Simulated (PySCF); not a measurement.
## Distorted geometries of RaF2(MeCN)

RaF2(MeCN) (singlet). PySCF 2.14.0, RKS PBE0, Ra CRENBL with ECP78, F def2-SVP, N def2-SVP, C def2-SVP, H def2-SVP; non-relativistic Hamiltonian with scalar-relativistic core potentials where named; density fitting; no spin-orbit coupling. Relaxed geometry:

```xyz
9

Ra    0.2447    0.4509   -0.2238
F     2.1561   -0.0244    0.9890
F    -1.1698    1.7223    1.0968
N    -1.2160   -2.1492   -0.1776
C    -1.8125   -3.0797    0.1586
C    -2.5631   -4.2449    0.5810
H    -2.7795   -4.8871   -0.2847
H    -1.9808   -4.8182    1.3164
H    -3.5108   -3.9308    1.0414
```

Order these distorted geometries by energy above the relaxed one, lowest first.
A.
```xyz
9

Ra    0.2603    0.4597   -0.2105
F     2.1761   -0.1075    0.9564
F    -1.2324    1.8519    1.1597
N    -1.2458   -2.1688   -0.1096
C    -1.8293   -3.1019    0.1962
C    -2.4991   -4.2101    0.6110
H    -2.8503   -4.9874   -0.3254
H    -1.9848   -4.8376    1.3176
H    -3.4265   -3.8594    0.9016
```
B.
```xyz
9

Ra    0.3015    0.4234   -0.1236
F     2.1502    0.0572    1.0070
F    -1.2290    1.6992    1.1341
N    -1.1781   -2.0943   -0.2265
C    -1.9006   -3.1884    0.1529
C    -2.4575   -4.2373    0.5170
H    -2.7546   -4.9609   -0.3769
H    -1.9783   -4.6893    1.4343
H    -3.5853   -3.9706    0.9788
```
C.
```xyz
9

Ra    0.0227    0.3349   -0.1708
F     2.3377   -0.0646    0.8989
F    -1.3168    1.5464    1.0574
N    -1.1016   -2.2662   -0.2537
C    -1.8315   -3.0060    0.4699
C    -2.5040   -4.1349    0.6367
H    -2.7582   -4.8001   -0.4215
H    -2.0068   -4.6670    1.1310
H    -3.4733   -3.9036    1.1492
```

A (0.83 eV), B (3.44 eV), C (3.56 eV).

Which forces (eV/Å) act in the one that lies 3.56 eV up?


```
Ra    3.16  -1.03  -0.51
F    -1.63   0.25  -0.74
F    -1.31   1.12   1.22
N    -5.35  -4.73   6.11
C     8.62   9.61  -8.79
C   -12.34   2.35  -8.29
H     0.75   2.27   2.76
H     7.71  -9.25   8.47
H     0.39  -0.59  -0.22
```
Forces carry noise of the integration grid, about 0.01 to 0.03 eV/Å.

Cost: 4 timed runs behind this (inputs of 9 atoms) took 3.6 to 25 s of wall time each, on 2 threads of Intel Xeon 6975P-C (Granite Rapids). The hosts were shared with other jobs, which can slow a run.
